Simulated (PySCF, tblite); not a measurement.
Isomers of C11H7F. Computed with GFN2-xTB (tblite): harmonic, unscaled wavenumbers at the GFN2-xTB geometry, gas phase. The method is semi-empirical: single wavenumbers can be off by several per cent or more. One conformer each.

Electronic energies: PBE0/pcSseg-1 single points on the GFN2-xTB geometries (PySCF, gas phase).

| SMILES | electronic energy, lowest = 0 (kJ/mol) |
| --- | --- |
| C#C[C@H]1C=Cc2ccc(F)cc21 | 27.9 |
| C#CC1=CC(=C)C(F)=C1C#CC | 284.0 |
| C#Cc1cc(F)cc2c1CC=C2 | 0.6 |
| C#CCC#Cc1cccc(F)c1 | 169.4 |
| C#Cc1ccc(F)c2c1CC=C2 | 0.0 |
| C#Cc1ccc(F)cc1C1=CC1 | 209.1 |
| C#C[C@@H]1[C@H]2C=C[C@]1(C#C)C=C2F | 393.4 |
| C#CC#Cc1ccc(C)cc1F | 129.6 |

**Question.** How do GFN2-xTB zero-point energies change the relative energies?

**Answer.** 
```
                            SMILES  ZPE (kJ/mol)  of it from modes above 1550 cm⁻¹  electronic (kJ/mol)  with ZPE, lowest = 0 (kJ/mol)  lowest mode (cm⁻¹)  rings
              C#Cc1ccc(F)c2c1CC=C2         360.2                             172.6                  0.0                            0.0                  89      2
              C#Cc1cc(F)cc2c1CC=C2         359.9                             172.6                  0.6                            0.2                 104      2
          C#C[C@H]1C=Cc2ccc(F)cc21         360.3                             173.3                 27.9                           28.0                  69      2
                C#CC#Cc1ccc(C)cc1F         353.0                             176.1                129.6                          122.3                  20      1
                C#CCC#Cc1cccc(F)c1         354.0                             176.4                169.4                          163.2                   7      1
              C#Cc1ccc(F)cc1C1=CC1         353.7                             174.7                209.1                          202.5                  69      2
           C#CC1=CC(=C)C(F)=C1C#CC         347.5                             187.0                284.0                          271.3                  25      1
C#C[C@@H]1[C@H]2C=C[C@]1(C#C)C=C2F         354.3                             180.6                393.4                          387.5                  86      2
```

The zero-point energies span 12.8 kJ/mol, from `C#CC1=CC(=C)C(F)=C1C#CC` to `C#C[C@H]1C=Cc2ccc(F)cc21`. The order is unchanged.

**Question.** And how do the electronic energies of GFN2-xTB itself compare?

**Answer.** `C#Cc1ccc(F)c2c1CC=C2` 2.9; `C#Cc1cc(F)cc2c1CC=C2` 0.0; `C#C[C@H]1C=Cc2ccc(F)cc21` 23.2; `C#CC#Cc1ccc(C)cc1F` 135.3; `C#CCC#Cc1cccc(F)c1` 159.8; `C#Cc1ccc(F)cc1C1=CC1` 216.2; `C#CC1=CC(=C)C(F)=C1C#CC` 266.3; `C#C[C@@H]1[C@H]2C=C[C@]1(C#C)C=C2F` 309.0 kJ/mol, lowest = 0. Against the energies above, taken from the same isomer `C#Cc1ccc(F)c2c1CC=C2`, the largest difference is 87.3 kJ/mol.

**Question.** What do entropy and thermal enthalpy add at 298.15 K and 1 bar (rigid rotor, harmonic oscillator, one conformer each)?

**Answer.** 
```csv
SMILES,point group,symmetry number,S (J/(mol K)),H − H(0) (kJ/mol),ZPE + H − H(0) − TS (kJ/mol)
C#Cc1ccc(F)c2c1CC=C2,Cs,1,404.7,28.47,268.0
C#Cc1cc(F)cc2c1CC=C2,Cs,1,404.3,28.42,267.7
C#C[C@H]1C=Cc2ccc(F)cc21,C1,1,405.9,28.24,267.6
C#Cc1ccc(F)cc1C1=CC1,Cs,1,430.3,31.25,256.6
C#C[C@@H]1[C@H]2C=C[C@]1(C#C)C=C2F,C1,1,414.1,30.01,260.9
```

Not tabulated: `C#CC#Cc1ccc(C)cc1F` (lowest mode only 20 cm⁻¹); `C#CCC#Cc1cccc(F)c1` (lowest mode only 7 cm⁻¹); `C#CC1=CC(=C)C(F)=C1C#CC` (point group not settled).

Wall times with 19 atoms in the input: PBE0/pcSseg-1 NMR shielding in PySCF (8 runs), 46 to 82 s each. They ran on one thread of Arm Neoverse V1 (where recorded). The times give a sense of scale. Some hosts were shared, so the times are rough.
